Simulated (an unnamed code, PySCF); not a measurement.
CH3BF2O. Atoms are numbered in the order given.

```xyz
8

B     -0.0583     0.0360     0.5299
F     -0.4859    -0.4454     1.6857
F      0.5708     1.2092     0.5363
O     -0.2696    -0.6631    -0.5923
C      0.1518    -0.2286    -1.8743
H      0.8436    -0.9732    -2.2974
H     -0.7260    -0.1534    -2.5344
H      0.6560     0.7489    -1.8308
```

The structure is a stationary point at B3LYP-D3(BJ)/def2-SVP. Other conformers were not sampled.

Vertical ionisation energy (IE) and electron affinity (EA) in eV. Rows of orbital energies are one-electron estimates. Where ΔSCF, EOM or ADC give a negative EA the extra electron is unbound and the value depends on the basis.

```json
[
 {"level": "−ε(HOMO), −ε(LUMO), r2SCAN/def2-TZVP (PySCF)", "IE": "8.15", "EA": "-0.63"},
 {"level": "ΔSCF, CAM-B3LYP/def2-SVPD (unnamed code), final states of multiplicity 2 and 2", "IE": "?", "EA": "?"}
]
```

Q: What belongs in the gaps? (Estimate from the structure and the level; the computed values follow.)

A: 
- ΔSCF, CAM-B3LYP/def2-SVPD (unnamed code), final states of multiplicity 2 and 2, IE: 12.24
- ΔSCF, CAM-B3LYP/def2-SVPD (unnamed code), final states of multiplicity 2 and 2, EA: -1.37

Q: What vertical singlet–triplet gap does ΔSCF give with CAM-B3LYP/def2-SVPD (unnamed code)? (An estimate is asked for; the answer gives what the named calculation found.)

A: 8.56 eV (triplet above singlet where positive).
